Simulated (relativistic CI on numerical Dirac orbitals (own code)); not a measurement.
## Fl⁹⁶⁺: computed level list

Method of calculation: Dirac-Coulomb-Breit CI, separate exchange-only KLI orbitals for each configuration, QED by a radiative potential, unscaled Slater integrals (own radial code, finite nucleus).

Configurations in the expansion (outside the closed core [Ne]): 3s2 3p6, 3s2 3p5 3d, 3s 3p6 3d, 3s2 3p5 4s, 3s2 3p5 4p, 3s2 3p5 4d, 3s2 3p5 4f, 3s 3p6 4s, 3s 3p6 4p, 3s2 3p5 5s, 3p6 3d 4p, 3s 3p6 4d, 3s2 3p5 5p, 3s 3p6 4f, 3s2 3p5 5d, 3s2 3p5 5f, 3s2 3p5 5g, 3s2 3p5 6s, 3s2 3p5 6p, 3s 3p6 5s, 3s2 3p5 6d, 3s 3p6 5p, 3p6 3d2, 3p5 3d3, 3p5 3d2 4s, 3p5 3d2 4p, 3p5 3d2 4d, 3p5 3d2 4f, 3p6 3d 4s, 3p5 3d 4s2, 3p5 3d 4s 4p, 3p5 3d 4s 4d, 3p5 3d 4s 4f. Double excitations out of closed p, d and f shells are left out; levels of such configurations are missing from the list, as are those of other unlisted configurations, and high levels can miss mixing partners. These lack a partner that the ground configuration has and come out too high: 3s2 3p5 5s, 3s2 3p5 5p, 3s2 3p5 5d, 3s2 3p5 5f, 3s2 3p5 5g.

```tsv
No.	Configuration	Term	J	E (Ry)	%	Lifetime (s)	jj configuration (%)
1	3s2 3p6	1S	0	0.000	100		closed (100)
2	3s2 3p5 3d	3P°	0	31.111	100		3p3/2^3 3d3/2 (100)
3	3s2 3p5 3d	3P°	1	32.726	58	2.15e-11	3p3/2^3 3d3/2 (100)
4	3s2 3p5 3d	3F°	3	32.754	54	1.11e-01	3p3/2^3 3d3/2 (100)
5	3s2 3p5 3d	3D°	2	33.434	53	1.31e-04	3p3/2^3 3d3/2 (100)
6	3s2 3p5 3d	3F°	4	73.933	100	1.04e-09	3p3/2^3 3d5/2 (100)
7	3s2 3p5 3d	1D°	2	74.767	47	9.71e-10	3p3/2^3 3d5/2 (100)
8	3s2 3p5 3d	3D°	3	76.125	71	9.30e-10	3p3/2^3 3d5/2 (100)
9	3s2 3p5 3d	1P°	1	79.860	60	9.90e-14	3p3/2^3 3d5/2 (100)
10	3s2 3p5 3d	3F°	2	270.673	74	3.11e-12	3p1/2 3p3/2^4 3d3/2 (100)
11	3s2 3p5 3d	3D°	1	275.863	49	4.66e-15	3p1/2 3p3/2^4 3d3/2 (100)
12	3s 3p6 3d	3D	1	302.291	100	2.79e-15	3s 3d3/2 (100)
13	3s 3p6 3d	3D	2	303.321	63	2.75e-15	3s 3d3/2 (100)
14	3s2 3p5 3d	3P°	2	313.246	47	3.06e-12	3p1/2 3p3/2^4 3d5/2 (100)
15	3s2 3p5 3d	3F°	3	313.827	44	3.07e-12	3p1/2 3p3/2^4 3d5/2 (100)
16	3s 3p6 3d	3D	3	344.354	100	2.77e-15	3s 3d5/2 (100)
17	3s 3p6 3d	1D	2	346.399	63	2.77e-15	3s 3d5/2 (100)
18	3s2 3p5 4s	3P°	2	432.451	100	9.99e-13	3p3/2^3 4s (100)
19	3s2 3p5 4s	1P°	1	433.037	67	3.02e-15	3p3/2^3 4s (100)
20	3s2 3p5 4p	3P	1	444.524	50	5.19e-15	3p3/2^3 4p1/2 (100)
21	3s2 3p5 4p	3D	2	444.687	50	5.20e-15	3p3/2^3 4p1/2 (100)
22	3s2 3p5 4p	3D	3	537.562	100	8.54e-15	3p3/2^3 4p3/2 (100)
23	3s2 3p5 4p	1P	1	537.573	56	8.53e-15	3p3/2^3 4p3/2 (100)
24	3s2 3p5 4p	3P	2	538.372	67	8.30e-15	3p3/2^3 4p3/2 (100)
25	3s2 3p5 4p	1S	0	541.211	65	9.08e-15	3p3/2^3 4p3/2 (100)
26	3s2 3p5 4d	3P°	0	551.981	100	2.52e-14	3p3/2^3 4d3/2 (100)
27	3s2 3p5 4d	3P°	1	552.601	56	5.33e-15	3p3/2^3 4d3/2 (100)
28	3s2 3p5 4d	3F°	3	552.610	53	2.46e-14	3p3/2^3 4d3/2 (100)
29	3s2 3p5 4d	3D°	2	553.155	54	2.42e-14	3p3/2^3 4d3/2 (100)
30	3s2 3p5 4d	3F°	4	569.556	100	3.78e-13	3p3/2^3 4d5/2 (100)
31	3s2 3p5 4d	1D°	2	569.929	47	3.69e-13	3p3/2^3 4d5/2 (100)
32	3s2 3p5 4d	1P°	1	569.933	61	7.33e-16	3p3/2^3 4d5/2 (100)
33	3s2 3p5 4d	3D°	3	570.383	71	3.71e-13	3p3/2^3 4d5/2 (100)
34	3s2 3p5 4f	3D	1	580.460	100	6.50e-16	3p3/2^3 4f5/2 (100)
35	3s2 3p5 4f	3G	4	581.197	54	6.73e-16	3p3/2^3 4f5/2 (100)
36	3s2 3p5 4f	3D	2	581.533	50	6.60e-16	3p3/2^3 4f5/2 (98)
37	3s2 3p5 4f	3F	3	581.908	51	6.68e-16	3p3/2^3 4f5/2 (100)
38	3s2 3p5 4f	3G	5	587.608	100	7.21e-16	3p3/2^3 4f7/2 (100)
39	3s2 3p5 4f	1F	3	588.330	44	7.09e-16	3p3/2^3 4f7/2 (100)
40	3s2 3p5 4f	3F	4	588.925	71	7.19e-16	3p3/2^3 4f7/2 (100)
41	3s2 3p5 4f	1D	2	589.350	62	7.19e-16	3p3/2^3 4f7/2 (98)
42	3p6 3d2	3F	2	606.725	69		3d3/2^2 (100)
43	3p6 3d2	3P	0	610.178	62		3d3/2^2 (100)
44	3p5 3d3	3D°	2	638.300	28		3p3/2^3 3d3/2^3 (100)
45	3p5 3d3	3P°	1	639.362	25		3p3/2^3 3d3/2^3 (99)
```

Energies count from the lowest computed level; ° marks odd parity; lifetimes are radiative, by E1, M1, E2, M2, E3 decay to levels of this space only; some are left blank where a channel outside the calculation adds to the decay or the decay crosses a small, uncertain gap. Filled j subshells are mostly left out of the jj labels.

The mean weight of the leading LS term, summed over parents, in these 45 levels is 67 %, and that of the leading jj configuration (from the same eigenvectors) 100 %, so jj coupling describes them better and the LS labels are nominal.

At this charge energies of transitions that change n are usually good to better than 1 %, and those within a shell (Δn = 0) to a few per cent.

LS names give the leading component of a level, which can be under half, so a name can repeat, a term be missing and a line seem to break the LS rules.

Time and hardware: the calculation behind this took 5 s on one thread of Arm Neoverse V1. The host was shared with other jobs.
